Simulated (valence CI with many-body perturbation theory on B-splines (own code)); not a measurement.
Og113+: key properties

Calculated by configuration interaction combined with many-body perturbation theory (CI+MBPT): three valence electrons over a frozen Dirac-Fock core [He], a basis of 9 s, 9 p, 8 d, 6 f, 3 g, 1 h functions for each j, with the one-electron correlation potential Σ1 (screened to all orders), the two-electron term Σ2, the three-electron term Σ3, Breit, model QED; selected single and double excitations, second order for the rest, scaled by the run's own slope (own B-spline code, finite nucleus).

The last digits are not significant, and no measured levels were compared; by estimate large intervals hold to a few tenths of a per cent, small ones and those within an open d or f shell to about a per cent. The start configuration was taken from a lighter ion of the sequence.

Levels are named by their leading jj configuration (3d3/2^4 stands for four electrons in 3d with j = 3/2), which in mixed levels can hold well under half, so a name can repeat and another be missing.

Rates and lifetimes use the calculated energies. Strong lines usually hold to 10 to 20 %, long lifetimes can be off by a factor of two.

What is the ground level?

(2s^2 2p1/2) J=1/2, composition 100 % 2s2 2p 2P°, g = 0.499.

What are the static dipole polarisabilities of the lowest levels?

(2s^2 2p1/2) J=1/2 1.46e-05 bohr³, of which the core gives 1.55e-08.

Among levels below 43243 eV, which E1 lines absorb most strongly from the ground level?

to (2s 2p1/2 2p3/2) J=3/2 at 0.07789 nm, f = 0.446; to (2s^2 3d3/2) J=3/2 at 0.02992 nm, f = 0.342; to (2s 2p1/2 2p3/2) J=1/2 at 0.07785 nm, f = 0.228.

Where does the other parity begin?

At (2s 2p1/2^2) J=1/2, 397 eV.

How well does LS coupling describe the low levels?

Among the lowest 20 levels the leading LS term, summed over configurations, holds 73 % on average. For single configurations the figures are 72 % in LS and 98 % in jj coupling. Terms mix most in the J = 3/2 level at 36892 eV, where the leading one holds 37 %.

Name the longest-lived excited levels whose lifetime is computed, and their main decay.

(2s 2p1/2^2) J=1/2 at 397 eV lives 56.7 ps, mostly by E1 to (2s^2 2p1/2) J=1/2; (2s 2p1/2 2p3/2) J=5/2 at 15745 eV lives 932 fs, mostly by E2 to (2s 2p1/2^2) J=1/2.

What is the ionisation energy?

62383 eV.

The run behind this took 16 s of wall time on one thread of Arm Neoverse N1. The host was shared, so the time is rough.
